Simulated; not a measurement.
Values are calculated unless marked as measured or tabulated.
Hs+, configuration [Rn] 5f14 6d6 7s1 (not the ground configuration).

Level of theory: non-relativistic Kohn-Sham, PBE, spin-unpolarised, spherical densities, point nucleus; relativity is left out, which matters for an element this heavy (a radial shooting solver on a logarithmic mesh with Libxc functionals).

Energy parts (hartree):
part                       energy
total                 -37558.8966
kinetic                37552.5122
electron-nucleus      -89047.3460
Hartree                14502.2244
exchange-correlation    -566.2871

Orbitals (lengths in bohr, moments of r in powers of bohr):
1s: occ. 2; eigenvalue (hartree) -5150.720; <r^2> 0.0002612; <r^4> 1.716e-07
2s: occ. 2; eigenvalue (hartree) -923.1840; <r^2> 0.003963; <r^4> 0.00002616
2p: occ. 6; eigenvalue (hartree) -897.9695; <r^2> 0.002898; <r^4> 0.00001607
3s: occ. 2; eigenvalue (hartree) -245.6041; <r^2> 0.02331; <r^4> 0.0008005
3p: occ. 6; eigenvalue (hartree) -232.8198; <r^2> 0.02110; <r^4> 0.0006832
3d: occ. 10; eigenvalue (hartree) -208.9205; <r^2> 0.01573; <r^4> 0.0004215
4s: occ. 2; eigenvalue (hartree) -67.77404; <r^2> 0.09907; <r^4> 0.01377
4p: occ. 6; eigenvalue (hartree) -61.53649; <r^2> 0.09784; <r^4> 0.01370
4d: occ. 10; eigenvalue (hartree) -49.81859; <r^2> 0.09345; <r^4> 0.01311
4f: occ. 14; eigenvalue (hartree) -33.33077; <r^2> 0.08057; <r^4> 0.01087
5s: occ. 2; eigenvalue (hartree) -16.02358; <r^2> 0.3841; <r^4> 0.2043
5p: occ. 6; eigenvalue (hartree) -13.35172; <r^2> 0.4067; <r^4> 0.2327
5d: occ. 10; eigenvalue (hartree) -8.52529; <r^2> 0.4661; <r^4> 0.3190
5f: occ. 14; eigenvalue (hartree) -2.47910; <r^2> 0.6783; <r^4> 0.7875
6s: occ. 2; eigenvalue (hartree) -2.60350; <r^2> 1.798; <r^4> 4.608
6p: occ. 6; eigenvalue (hartree) -1.78056; <r^2> 2.183; <r^4> 7.028
6d: occ. 6; eigenvalue (hartree) -0.55793; <r^2> 4.217; <r^4> 30.72
7s: occ. 1; eigenvalue (hartree) -0.38136; <r^2> 12.69; <r^4> 241.7

The highest occupied level is 7s at -10.377 eV. The density falls to 0.001 e/bohr^3 at r = 4.45 bohr. Summed over all electrons, <r^2> = 75.26 bohr^2, which gives a Langevin (diamagnetic) susceptibility term of -59.6 x 10^-6 cm^3/mol. The electron density at the nucleus is 9.141e+05 e/bohr^3.

The run behind this took 0.19 s (wall time) on one thread (processor not recorded).
